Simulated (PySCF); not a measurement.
Species: thienyl-bridged tricyanofuran chromophore `CN(C)c1ccc(/C=C/c2ccc(/C=C/C3=C(C#N)C(=C(C#N)C#N)OC3(C)C)s2)cc1`, charge 0, multiplicity 1, gas phase. Level: PBE-D3(BJ)/def2-SVP // PBE0-D3(BJ)/def2-SVP (PySCF).  1 Ha = 27.2114 eV.

| state (all at the geometry of the parent) | total energy (Ha) |
|---|---|
| parent, N electrons | -1693.58925 |
| N − 1 electrons | -1693.35624 |
| N + 1 electrons | -1693.66792 |

The Kohn–Sham HOMO–LUMO gap of the parent is 1.25 eV, and the atom farthest from the centroid lies 11.0 Å from it.

Question: Work out the vertical ionisation energy, the vertical electron affinity and the fundamental gap. Read what the fundamental gap exceeds the Kohn–Sham gap by as a charging energy e²/C, and give C and the radius of a conducting sphere of that capacitance.

Answer: IE = E(N − 1) − E(N) = 0.23301 Ha = 6.34 eV. EA = E(N) − E(N + 1) = 0.07867 Ha = 2.14 eV. Both are measured against an electron at rest far away. Fundamental gap IE − EA = 4.20 eV. The basis has no diffuse functions, which puts the anion too high, so the affinity is too small and the gap too large. Charging energy U = 4.20 − 1.25 = 2.95 eV. C = e²/U = 0.1602 aF·eV / 2.95 eV = 0.054 aF. A sphere has C = 4πε₀R, so R = 14.40 eV·Å / U = 4.9 Å, against 11.0 Å to the farthest nucleus. The reading is a model: it holds as far as a semilocal functional adds the electron as a classical charge, and a dielectric around the species lowers U.
